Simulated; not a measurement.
All-electron atom: neutral polonium in [Hg] 6p4.

Method: Dirac Kohn-Sham, LDA (Slater exchange, Perdew-Wang correlation), spin-unpolarised, spherical densities, finite nucleus; open shells fill j = l - 1/2 first; Fermi nuclear charge, rms radius 5.5628 fm; computed with a radial shooting solver on a logarithmic mesh with Libxc functionals.

Energy parts (hartree):
total: -22228.6729
kinetic: 26074.8003
electron-nucleus: -56435.6787
Hartree: 8527.3652
exchange-correlation: -395.1598

Orbitals (lengths in bohr, moments of r in powers of bohr; <r^-3> diverges for s and p1/2):
1s1/2: occ. 2; eigenvalue (hartree) -3416.311; <r^2> 0.0003362; <r^4> 3.146e-07; <r> 0.01555; small-component weight 1.03e-01
2s1/2: occ. 2; eigenvalue (hartree) -616.1101; <r^2> 0.005025; <r^4> 0.00004459; <r> 0.06472; small-component weight 2.39e-02
2p1/2: occ. 2; eigenvalue (hartree) -592.7242; <r^2> 0.003519; <r^4> 0.00002608; <r> 0.05293; small-component weight 2.40e-02
2p3/2: occ. 4; eigenvalue (hartree) -502.5593; <r^2> 0.004697; <r^4> 0.00004329; <r^-3> 25460; <r> 0.06210; small-component weight 2.10e-02
3s1/2: occ. 2; eigenvalue (hartree) -149.4796; <r^2> 0.03254; <r^4> 0.001604; <r> 0.1683; small-component weight 8.07e-03
3p1/2: occ. 2; eigenvalue (hartree) -138.7968; <r^2> 0.02947; <r^4> 0.001381; <r> 0.1588; small-component weight 8.03e-03
3p3/2: occ. 4; eigenvalue (hartree) -118.5439; <r^2> 0.03576; <r^4> 0.002003; <r^-3> 6070; <r> 0.1755; small-component weight 7.14e-03
3d3/2: occ. 4; eigenvalue (hartree) -100.9052; <r^2> 0.02717; <r^4> 0.001302; <r^-3> 1069; <r> 0.1521; small-component weight 7.04e-03
3d5/2: occ. 6; eigenvalue (hartree) -96.62421; <r^2> 0.02886; <r^4> 0.001453; <r^-3> 863.3; <r> 0.1572; small-component weight 6.80e-03
4s1/2: occ. 2; eigenvalue (hartree) -34.70926; <r^2> 0.1549; <r^4> 0.03459; <r> 0.3702; small-component weight 2.82e-03
4p1/2: occ. 2; eigenvalue (hartree) -30.02964; <r^2> 0.1564; <r^4> 0.03613; <r> 0.3705; small-component weight 2.72e-03
4p3/2: occ. 4; eigenvalue (hartree) -24.99562; <r^2> 0.1870; <r^4> 0.05145; <r^-3> 1516; <r> 0.4056; small-component weight 2.38e-03
4d3/2: occ. 4; eigenvalue (hartree) -17.34856; <r^2> 0.1923; <r^4> 0.05803; <r^-3> 244.2; <r> 0.4081; small-component weight 2.17e-03
4d5/2: occ. 6; eigenvalue (hartree) -16.40892; <r^2> 0.2027; <r^4> 0.06436; <r^-3> 192.3; <r> 0.4192; small-component weight 2.09e-03
4f5/2: occ. 6; eigenvalue (hartree) -6.45132; <r^2> 0.2163; <r^4> 0.08921; <r^-3> 43.55; <r> 0.4262; small-component weight 1.73e-03
4f7/2: occ. 8; eigenvalue (hartree) -6.23147; <r^2> 0.2223; <r^4> 0.09426; <r^-3> 41.17; <r> 0.4322; small-component weight 1.70e-03
5s1/2: occ. 2; eigenvalue (hartree) -6.27467; <r^2> 0.7343; <r^4> 0.7711; <r> 0.8096; small-component weight 7.95e-04
5p1/2: occ. 2; eigenvalue (hartree) -4.61862; <r^2> 0.8303; <r^4> 1.012; <r> 0.8585; small-component weight 7.07e-04
5p3/2: occ. 4; eigenvalue (hartree) -3.61220; <r^2> 1.011; <r^4> 1.508; <r^-3> 299.1; <r> 0.9470; small-component weight 5.94e-04
5d3/2: occ. 4; eigenvalue (hartree) -1.27553; <r^2> 1.537; <r^4> 3.906; <r^-3> 33.88; <r> 1.155; small-component weight 4.03e-04
5d5/2: occ. 6; eigenvalue (hartree) -1.14845; <r^2> 1.651; <r^4> 4.538; <r^-3> 25.99; <r> 1.196; small-component weight 3.78e-04
6s1/2: occ. 2; eigenvalue (hartree) -0.61363; <r^2> 4.806; <r^4> 35.61; <r> 2.062; small-component weight 1.33e-04
6p1/2: occ. 2; eigenvalue (hartree) -0.27009; <r^2> 7.498; <r^4> 94.56; <r> 2.551; small-component weight 8.42e-05
6p3/2: occ. 2; eigenvalue (hartree) -0.18115; <r^2> 10.23; <r^4> 180.0; <r^-3> 24.37; <r> 2.973; small-component weight 6.07e-05
7s1/2: occ. 0; eigenvalue (hartree) -0.02414; <r^2> 57.77; <r^4> 6011; <r> 7.036; small-component weight 1.05e-05

The highest occupied level is 6p3/2 at -4.929 eV. The electron density at the nucleus is 3.203e+06 e/bohr^3.

Cost: the run behind this took 0.19 s (wall time) on one thread (processor not recorded).
